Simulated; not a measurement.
Values are calculated unless marked as measured or tabulated.
Sg II, configuration [Rn] 5f14 6d4 7s1 (not the ground configuration). Code: a radial shooting solver on a logarithmic mesh with Libxc functionals. Model: scalar-relativistic Kohn-Sham, PBE, spin-unpolarised, spherical densities, finite nucleus; Fermi nuclear charge, rms radius 5.97 fm (estimated from 0.836 A^(1/3) + 0.57 fm).

Radial electron density D(r) = 4 pi r^2 rho(r):

```
   r/bohr * D(r) (the largest magnitude, 217, reaches the edge; | marks zero)
0.0007584 |        *
0.0008829 |          *
 0.001036 |            *
 0.001206 |              *
 0.001416 |                 *
 0.001661 |                   *
 0.001934 |                      *
 0.002269 |                          *
 0.002642 |                             *
   0.0031 |                                *
 0.003609 |                                   *
 0.004235 |                                     *
  0.00497 |                                       *
 0.005786 |                                        *
  0.00679 |                                        *
 0.007905 |                                       *
 0.009276 |                                     *
   0.0108 |                                   *
  0.01267 |                                  *
  0.01487 |                                  *
  0.01731 |                                    *
  0.02032 |                                         *
  0.02365 |                                              *
  0.02776 |                                                   *
  0.03231 |                                                      *
  0.03792 |                                                     *
   0.0445 |                                                 *
   0.0518 |                                             *
  0.06079 |                                           *
  0.07077 |                                             *
  0.08305 |                                                  *
  0.09669 |                                                      *
   0.1135 |                                                   *
   0.1332 |                                          *
    0.155 |                                    *
   0.1819 |                                    *
   0.2118 |                                        *
   0.2485 |                                        *
   0.2893 |                                 *
   0.3395 |                       *
   0.3984 |                *
   0.4638 |               *
   0.5443 |               *
   0.6336 |              *
   0.7436 |           *
   0.8657 |        *
    1.016 |     *
    1.192 |    *
    1.388 |  *
    1.629 | *
    1.896 |*
    2.225 |*
     2.59 |*
     3.04 *
    3.567 *
    4.153 *
    4.873 *
    5.673 *
    6.657 *
     7.75 *
    9.095 *
```

D(r) has 5 maxima, at r = 0.00617, 0.0342, 0.0982, 0.233, 0.536 bohr, and minima at 0.0136, 0.0603, 0.168, 0.456 bohr, inside which lie 1.80, 10.60, 30.23, 63.06 electrons.

Timing: the run behind this took 0.18 s of wall time on one thread (processor not recorded).
